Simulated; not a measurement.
The same substitution along the group B, Al, Ga, In.

Gas-phase electronic energies from the program, PBE0-D4/def2-TZVP geometries. CCSD(T)/CBS is the MP2 limit (def2-TZVPP, def2-QZVPP) plus CCSD(T) − MP2 in def2-TZVPP, frozen cores. This one scheme is used for every species. DFT in def2-TZVPP. B3LYP here is the variant with VWN-RPA as its local correlation; programs differ in this. Elements past krypton have def2 core potentials. For Ga, In outer-core shells are correlated without core-valence functions, which leaves a few kJ/mol of doubt a bond. Scalar relativity is left out up to krypton. One conformer a species, not always the lowest.

| reaction | HF/CBS(def2) (kJ/mol) | ωB97M-V (kJ/mol) | B3LYP-D4 (kJ/mol) | r2SCAN-D4 (kJ/mol) | CCSD(T)/CBS(def2) (kJ/mol) |
| --- | --- | --- | --- | --- | --- |
| `BN(C)CC` + `CS[SiH](O)F` → `CO[SiH](F)SC` + `BN(C)C` | 40 | 54 | 47 | 55 | 57 |
| `CC[N](C)[AlH2]` + `CS[SiH](O)F` → `CO[SiH](F)SC` + `C[N](C)[AlH2]` | 41 | 56 | 49 | 57 | 59 |
| `CC[N](C)[GaH2]` + `CS[SiH](O)F` → `CO[SiH](F)SC` + `C[N](C)[GaH2]` | 42 | 57 | 50 | 57 | 61 |
| `CC[N](C)[InH2]` + `CS[SiH](O)F` → `CO[SiH](F)SC` + `C[N](C)[InH2]` | 44 | 59 | 52 | 59 | 64 |

Largest T1 diagnostic: 0.017, for `C[N](C)[InH2]`.

Wall times of runs on species here: CCSD(T)/def2-TZVPP single point (10 runs), 4.4 s to 14 min each. They ran on 2 to 8 threads of various AMD EPYC, Arm Neoverse and Intel Xeon processors (where recorded), plus one NVIDIA H100 GPU for 2 of the runs. Some shared hosts and GPUs; development build.
